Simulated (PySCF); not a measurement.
PySCF input for Al2(mu-OH)2(H)4 (Al2H6O2), SMILES [AlH2][OH].[AlH2][OH] (of the two monomers; the molecule is their bridged dimer), neutral, multiplicity 1, CAM-B3LYP/def2-TZVP. Geometry: TPSSh-D3(BJ)/def2-SVP. A frequency run showed that this geometry is not a minimum. The isomer is the one that the SMILES or the coordinates give; other isomers of the formula were not compared.

```python
import numpy as np
from pyscf import gto, scf, dft, lo
from pyscf.data import radii
from pyscf.prop.polarizability import rks as pol

mol = gto.M(
    atom='''
    Al   -0.00000000    0.00000000    1.44434686
    Al    0.00000000   -0.00000000   -1.44434686
    O    -0.00000000    1.19152777   -0.00000000
    H    -0.00000001    2.15583220   -0.00000000
    H     1.38400179    0.00000001    2.21870499
    H    -1.38400178   -0.00000001    2.21870500
    O     0.00000000   -1.19152777    0.00000000
    H     0.00000001   -2.15583220    0.00000000
    H     1.38400178    0.00000001   -2.21870500
    H    -1.38400179   -0.00000001   -2.21870499
    ''',
    basis='def2-TZVP',
    charge=0,
    spin=0,
    symmetry=True,
    max_memory=1600,
    verbose=4,
)
mf = dft.RKS(mol, xc='cam-b3lyp').density_fit(auxbasis='def2-universal-jkfit')
mf.grids.level = 3
mf.conv_tol = 1e-10
mf.max_cycle = 100
mf.kernel()
mf.analyze()

# [left out here: the lines that compute and print the populations, bond orders and multipoles]
```

Output:

```
[...]
MO #91 (B1g #6), energy= 1.59181843787456 occ= 0
MO #92 (B3u #12), energy= 1.60755495526107 occ= 0
MO #93 (B2u #15), energy= 1.71136513823684 occ= 0
MO #94 (B3g #10), energy= 1.76389770893792 occ= 0
MO #95 (B1u #18), energy= 1.77066736110736 occ= 0
MO #96 (Ag #23), energy= 1.77208824464604 occ= 0
MO #97 (Au #4), energy= 1.83520807657076 occ= 0
MO #98 (B1u #19), energy= 1.85895946645833 occ= 0
MO #99 (B2g #10), energy= 1.86257688019584 occ= 0
MO #100 (Ag #24), energy= 1.90693240744135 occ= 0
MO #101 (B1g #7), energy= 1.92046382634721 occ= 0
MO #102 (Ag #25), energy= 1.94104347216064 occ= 0
MO #103 (B2u #16), energy= 1.96733718836276 occ= 0
MO #104 (B3g #11), energy= 1.97467546396934 occ= 0
MO #105 (B3u #13), energy= 1.98679995788087 occ= 0
MO #106 (Au #5), energy= 1.99823654089889 occ= 0
MO #107 (B2g #11), energy= 2.04482851685382 occ= 0
MO #108 (B2u #17), energy= 2.08657578630405 occ= 0
MO #109 (B3u #14), energy= 2.11810701169478 occ= 0
MO #110 (B1g #8), energy= 2.13629243594423 occ= 0
MO #111 (Ag #26), energy= 2.15767702479682 occ= 0
MO #112 (B3g #12), energy= 2.18849213424777 occ= 0
MO #113 (B2u #18), energy= 2.2141771106192 occ= 0
MO #114 (B1u #20), energy= 2.24037735540061 occ= 0
MO #115 (B3u #15), energy= 2.26894932959445 occ= 0
MO #116 (B2g #12), energy= 2.29893378972485 occ= 0
MO #117 (B3u #16), energy= 2.38320112951494 occ= 0
MO #118 (B1u #21), energy= 2.39365093991602 occ= 0
MO #119 (B2g #13), energy= 2.39873569672021 occ= 0
MO #120 (B2u #19), energy= 2.42607328500907 occ= 0
MO #121 (B1u #22), energy= 2.43420212446276 occ= 0
MO #122 (Ag #27), energy= 2.44549481113207 occ= 0
MO #123 (B3g #13), energy= 2.45918141134548 occ= 0
MO #124 (Ag #28), energy= 2.60847615342455 occ= 0
MO #125 (B1u #23), energy= 2.71777216447927 occ= 0
MO #126 (B1g #9), energy= 2.72152389449716 occ= 0
MO #127 (Ag #29), energy= 2.73876597448415 occ= 0
MO #128 (Ag #30), energy= 2.769969501208 occ= 0
MO #129 (B3u #17), energy= 2.78530669680315 occ= 0
MO #130 (B2u #20), energy= 2.80897193188525 occ= 0
MO #131 (B2g #14), energy= 2.90535038266691 occ= 0
MO #132 (B3u #18), energy= 2.93841439256248 occ= 0
MO #133 (B1u #24), energy= 3.08046886120735 occ= 0
MO #134 (B3g #14), energy= 3.119017251195 occ= 0
MO #135 (B2u #21), energy= 3.24229576560325 occ= 0
MO #136 (Ag #31), energy= 3.48565982919525 occ= 0
MO #137 (Ag #32), energy= 3.84713387111624 occ= 0
MO #138 (B2u #22), energy= 3.86578014868189 occ= 0
MO #139 (Au #6), energy= 5.14950405495093 occ= 0
MO #140 (B1g #10), energy= 5.19541584553125 occ= 0
MO #141 (B1u #25), energy= 5.20249774282834 occ= 0
MO #142 (Ag #33), energy= 5.20799526876466 occ= 0
MO #143 (B2g #15), energy= 5.21067343410122 occ= 0
MO #144 (B3u #19), energy= 5.21964183507576 occ= 0
MO #145 (B2u #23), energy= 5.2210218150223 occ= 0
MO #146 (B3g #15), energy= 5.22609247489872 occ= 0
MO #147 (B3g #16), energy= 5.41277465128961 occ= 0
MO #148 (B1g #11), energy= 5.42516454276488 occ= 0
MO #149 (B3u #20), energy= 5.49112355134305 occ= 0
MO #150 (B1u #26), energy= 5.52337928914016 occ= 0
MO #151 (B2u #24), energy= 6.26249405522219 occ= 0
MO #152 (Ag #34), energy= 6.281504293023 occ= 0
MO #153 (Au #7), energy= 6.4773853496892 occ= 0
MO #154 (B1g #12), energy= 6.48222296942163 occ= 0
MO #155 (B2g #16), energy= 6.52189439653146 occ= 0
MO #156 (Ag #35), energy= 6.53076427098346 occ= 0
MO #157 (B2u #25), energy= 6.57948081251504 occ= 0
MO #158 (B3u #21), energy= 6.60776197283515 occ= 0
MO #159 (B1u #27), energy= 6.67670862606958 occ= 0
MO #160 (B3g #17), energy= 6.7342077578852 occ= 0
MO #161 (Ag #36), energy= 7.02329889097819 occ= 0
MO #162 (B2u #26), energy= 7.07082111899758 occ= 0
MO #163 (B1u #28), energy= 8.12105901438626 occ= 0
MO #164 (Ag #37), energy= 8.12936874169922 occ= 0
MO #165 (B2g #17), energy= 9.30961356775218 occ= 0
MO #166 (B3u #22), energy= 9.33358634093693 occ= 0
MO #167 (B2u #27), energy= 9.42984501035446 occ= 0
MO #168 (B3g #18), energy= 9.50081819749542 occ= 0
MO #169 (Ag #38), energy= 9.50782558206202 occ= 0
MO #170 (B1u #29), energy= 9.64865035341034 occ= 0
MO #171 (B2u #28), energy= 43.4744971252667 occ= 0
MO #172 (Ag #39), energy= 43.6441361880584 occ= 0
 ** Mulliken pop on meta-lowdin orthogonal AOs  **
 ** Mulliken pop  **
pop of  0 Al 1s           1.99998
pop of  0 Al 2s           1.99953
pop of  0 Al 3s           0.85532
pop of  0 Al 4s           0.00248
pop of  0 Al 5s           0.00016
pop of  0 Al 2px          1.99981
pop of  0 Al 2py          1.99975
pop of  0 Al 2pz          1.99978
pop of  0 Al 3px          0.77034
pop of  0 Al 3py          0.19704
pop of  0 Al 3pz          0.40865
pop of  0 Al 4px          0.00762
pop of  0 Al 4py          0.00333
pop of  0 Al 4pz          0.00602
pop of  0 Al 5px          0.00047
pop of  0 Al 5py          0.00012
pop of  0 Al 5pz          0.00029
pop of  0 Al 6px          0.00034
pop of  0 Al 6py          0.00030
pop of  0 Al 6pz          0.00039
pop of  0 Al 3dxy         0.00442
pop of  0 Al 3dyz         0.00826
pop of  0 Al 3dz^2        0.00244
pop of  0 Al 3dxz         0.01088
pop of  0 Al 3dx2-y2      0.00708
pop of  0 Al 4dxy         0.00000
pop of  0 Al 4dyz         0.00111
pop of  0 Al 4dz^2        0.00032
pop of  0 Al 4dxz         0.00183
pop of  0 Al 4dx2-y2      0.00115
pop of  0 Al 4f-3         0.00007
pop of  0 Al 4f-2         0.00042
pop of  0 Al 4f-1         0.00009
pop of  0 Al 4f+0         0.00026
pop of  0 Al 4f+1         0.00058
pop of  0 Al 4f+2         0.00121
pop of  0 Al 4f+3         0.00014
pop of  1 Al 1s           1.99998
pop of  1 Al 2s           1.99953
pop of  1 Al 3s           0.85532
pop of  1 Al 4s           0.00248
pop of  1 Al 5s           0.00016
pop of  1 Al 2px          1.99981
pop of  1 Al 2py          1.99975
pop of  1 Al 2pz          1.99978
pop of  1 Al 3px          0.77034
pop of  1 Al 3py          0.19704
pop of  1 Al 3pz          0.40865
pop of  1 Al 4px          0.00762
pop of  1 Al 4py          0.00333
pop of  1 Al 4pz          0.00602
pop of  1 Al 5px          0.00047
pop of  1 Al 5py          0.00012
pop of  1 Al 5pz          0.00029
pop of  1 Al 6px          0.00034
pop of  1 Al 6py          0.00030
pop of  1 Al 6pz          0.00039
pop of  1 Al 3dxy         0.00442
pop of  1 Al 3dyz         0.00826
pop of  1 Al 3dz^2        0.00244
pop of  1 Al 3dxz         0.01088
pop of  1 Al 3dx2-y2      0.00708
pop of  1 Al 4dxy         0.00000
pop of  1 Al 4dyz         0.00111
pop of  1 Al 4dz^2        0.00032
pop of  1 Al 4dxz         0.00183
pop of  1 Al 4dx2-y2      0.00115
pop of  1 Al 4f-3         0.00007
pop of  1 Al 4f-2         0.00042
pop of  1 Al 4f-1         0.00009
pop of  1 Al 4f+0         0.00026
pop of  1 Al 4f+1         0.00058
pop of  1 Al 4f+2         0.00121
pop of  1 Al 4f+3         0.00014
pop of  2 O 1s            1.99995
pop of  2 O 2s            1.57847
pop of  2 O 3s            0.00219
pop of  2 O 4s            0.00050
pop of  2 O 5s            0.00010
pop of  2 O 2px           1.91824
pop of  2 O 2py           1.46435
pop of  2 O 2pz           1.74306
pop of  2 O 3px           0.00645
pop of  2 O 3py           0.00141
pop of  2 O 3pz           0.00179
pop of  2 O 4px           0.00025
pop of  2 O 4py           0.00070
pop of  2 O 4pz           0.00107
pop of  2 O 3dxy          0.00005
pop of  2 O 3dyz          0.00021
pop of  2 O 3dz^2         0.00078
pop of  2 O 3dxz          0.00001
pop of  2 O 3dx2-y2       0.00231
pop of  2 O 4dxy          0.00003
pop of  2 O 4dyz          0.00012
pop of  2 O 4dz^2         0.00005
pop of  2 O 4dxz          0.00003
pop of  2 O 4dx2-y2       0.00015
pop of  2 O 4f-3          0.00050
pop of  2 O 4f-2          0.00000
pop of  2 O 4f-1          0.00021
pop of  2 O 4f+0          0.00000
pop of  2 O 4f+1          0.00001
pop of  2 O 4f+2          0.00017
pop of  2 O 4f+3          0.00019
pop of  3 H 1s            0.61692
pop of  3 H 2s            0.00466
pop of  3 H 3s            0.00630
pop of  3 H 2px           0.00142
pop of  3 H 2py           0.00063
pop of  3 H 2pz           0.00075
pop of  4 H 1s            1.17163
pop of  4 H 2s            0.00075
pop of  4 H 3s            0.00113
pop of  4 H 2px           0.00261
pop of  4 H 2py           0.00007
pop of  4 H 2pz           0.00081
pop of  5 H 1s            1.17163
pop of  5 H 2s            0.00075
pop of  5 H 3s            0.00113
pop of  5 H 2px           0.00261
pop of  5 H 2py           0.00007
pop of  5 H 2pz           0.00081
pop of  6 O 1s            1.99995
pop of  6 O 2s            1.57847
pop of  6 O 3s            0.00219
pop of  6 O 4s            0.00050
pop of  6 O 5s            0.00010
pop of  6 O 2px           1.91824
pop of  6 O 2py           1.46435
pop of  6 O 2pz           1.74306
pop of  6 O 3px           0.00645
pop of  6 O 3py           0.00141
pop of  6 O 3pz           0.00179
pop of  6 O 4px           0.00025
pop of  6 O 4py           0.00070
pop of  6 O 4pz           0.00107
pop of  6 O 3dxy          0.00005
pop of  6 O 3dyz          0.00021
pop of  6 O 3dz^2         0.00078
pop of  6 O 3dxz          0.00001
pop of  6 O 3dx2-y2       0.00231
pop of  6 O 4dxy          0.00003
pop of  6 O 4dyz          0.00012
pop of  6 O 4dz^2         0.00005
pop of  6 O 4dxz          0.00003
pop of  6 O 4dx2-y2       0.00015
pop of  6 O 4f-3          0.00050
pop of  6 O 4f-2          0.00000
pop of  6 O 4f-1          0.00021
pop of  6 O 4f+0          0.00000
pop of  6 O 4f+1          0.00001
pop of  6 O 4f+2          0.00017
pop of  6 O 4f+3          0.00019
pop of  7 H 1s            0.61692
pop of  7 H 2s            0.00466
pop of  7 H 3s            0.00630
pop of  7 H 2px           0.00142
pop of  7 H 2py           0.00063
pop of  7 H 2pz           0.00075
pop of  8 H 1s            1.17163
pop of  8 H 2s            0.00075
pop of  8 H 3s            0.00113
pop of  8 H 2px           0.00261
pop of  8 H 2py           0.00007
pop of  8 H 2pz           0.00081
pop of  9 H 1s            1.17163
pop of  9 H 2s            0.00075
pop of  9 H 3s            0.00113
pop of  9 H 2px           0.00261
pop of  9 H 2py           0.00007
pop of  9 H 2pz           0.00081
 [note: PySCF takes these on meta-Lowdin orbitals]
 ** Mulliken atomic charges  **
charge of    0Al =      0.70801
charge of    1Al =      0.70801
charge of    2O =     -0.72337
charge of    3H =      0.36932
charge of    4H =     -0.17698
charge of    5H =     -0.17698
charge of    6O =     -0.72337
charge of    7H =      0.36932
charge of    8H =     -0.17698
charge of    9H =     -0.17698
Dipole moment(X, Y, Z, Debye): -0.00000, -0.00000, -0.00000
Mulliken charges [ 0.4447  0.4447 -0.4964  0.3323 -0.1403 -0.1403 -0.4964  0.3323 -0.1403
 -0.1403] spin [0. 0. 0. 0. 0. 0. 0. 0. 0. 0.]
lowdin charges [-0.0347 -0.0347  0.0755  0.2036 -0.1222 -0.1222  0.0755  0.2036 -0.1222
 -0.1222] spin [0. 0. 0. 0. 0. 0. 0. 0. 0. 0.]
meta_lowdin charges [ 0.708   0.708  -0.7234  0.3693 -0.177  -0.177  -0.7234  0.3693 -0.177
 -0.177 ] spin [0. 0. 0. 0. 0. 0. 0. 0. 0. 0.]
IAO charges [ 0.8716  0.8716 -0.7776  0.3853 -0.2396 -0.2396 -0.7776  0.3853 -0.2396
 -0.2396] spin [0. 0. 0. 0. 0. 0. 0. 0. 0. 0.]
bond order Al1-Al2: Mayer 0.039, Wiberg (Lowdin) 0.272
bond order Al1-O3: Mayer 0.637, Wiberg (Lowdin) 1.034
bond order Al2-O3: Mayer 0.637, Wiberg (Lowdin) 1.034
bond order O3-H4: Mayer 0.873, Wiberg (Lowdin) 0.979
bond order Al1-H5: Mayer 0.952, Wiberg (Lowdin) 0.943
bond order Al1-H6: Mayer 0.952, Wiberg (Lowdin) 0.943
bond order Al1-O7: Mayer 0.637, Wiberg (Lowdin) 1.034
bond order Al2-O7: Mayer 0.637, Wiberg (Lowdin) 1.034
bond order O7-H8: Mayer 0.873, Wiberg (Lowdin) 0.979
bond order Al2-H9: Mayer 0.952, Wiberg (Lowdin) 0.943
bond order Al2-H10: Mayer 0.952, Wiberg (Lowdin) 0.943
dipole / D [-0.  0. -0.] traceless quadrupole (Buckingham) / D A [[-10.7638  -0.       0.    ]
 [ -0.      23.1621   0.    ]
 [  0.       0.     -12.3983]]
ESP charges [ 0.7039  0.7039 -0.6299  0.459  -0.2665 -0.2665 -0.6299  0.459  -0.2665
 -0.2665]
Isotropic polarizability 57.9211360228
Polarizability anisotropy 8.39285384471
```

Self-consistency was reached.

Cost: about 50 core-seconds (a rough figure).
